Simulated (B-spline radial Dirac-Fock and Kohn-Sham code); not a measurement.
Photoelectron lines of Es⁶⁺ at Ag Lα (2984.4 eV)

System: einsteinium as Es⁶⁺, configuration [Rn] 5f7.

Level of theory: a relativistic central-field model (Hartree-Slater potential of the initial state, Latter tail, multipole expansion of the photon field, Dirac-Fock thresholds); a radial B-spline solver. The asymmetry parameter β is from the dipole term alone. Kinetic energies are from the vacuum level. Open shells are spread statistically over j, without multiplet splitting.

```csv
subshell,electrons,binding (eV),kinetic (eV),σ (kb),β
N1 (4s),2,1989.2,995.2,11.9,1.45
N2 (4p1/2),2,1794.0,1190.4,12.6,1.26
N3 (4p3/2),4,1440.3,1544.1,46.3,1.27
N4 (4d3/2),4,1133.4,1851.0,61.7,1.09
N5 (4d5/2),6,1070.3,1914.1,?,?
N6 (4f5/2),6,664.4,2320.0,59.1,1.07
N7 (4f7/2),8,647.5,2336.9,73.6,1.06
O1 (5s),2,537.6,2446.8,4.09,1.57
O2 (5p1/2),2,455.6,2528.8,4.29,1.58
O3 (5p3/2),4,365.4,2619.0,12.9,1.48
O4 (5d3/2),4,242.0,2742.4,13.3,1.30
O5 (5d5/2),6,228.3,2756.1,18.6,1.41
O6 (5f5/2),3,94.80,2889.6,3.86,1.14
O7 (5f7/2),4,92.62,2891.8,4.76,1.12
P1 (6s),2,147.5,2836.9,0.993,1.60
P2 (6p1/2),2,118.1,2866.3,0.959,1.63
P3 (6p3/2),4,99.30,2885.1,2.67,1.52
```

Question: What are σ and β for N5 (4d5/2)?

Answer: σ = 87.7 kb, the largest of all subshells and 21 % of the total, and β = 1.28.

Values without a named source are computed, but for edge energies of neutral atoms, which are taken from tables.
